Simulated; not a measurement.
These are the eigenvalues of the occupied orbitals of an atom or ion with whole-number occupations (eV). Calculated with a radial shooting solver on a logarithmic mesh with Libxc functionals: scalar-relativistic Kohn-Sham, PBE, spin-unpolarised, spherical densities, point nucleus.

1s: -158376.7
2s: -31170.23
2p: -24468.45
3s: -8210.159
3p: -6402.430
3d: -5148.664
4s: -2281.274
4p: -1695.353
4d: -1217.433
4f: -746.8615
5s: -585.9463
5p: -395.9419
5d: -228.6733
6s: -134.4519
6p: -87.7335
5f: -75.3966

Which element is it, and in what charge state? The configuration may be excited.

Answer. Z = 104, rutherfordium, charge +5: Rf5+ in [Rn] 5f13. The list shows which subshells hold electrons but not how many an open one holds; the 1s level, -5820.2 hartree, gives Z - s = 107.9 by -(Z - s)^2/2, which with screening and relativity narrows Z to a few neighbours, and the depths of the outer levels then fix element, charge and occupations together.

The run behind this needed 0.23 s on one thread (processor not recorded).
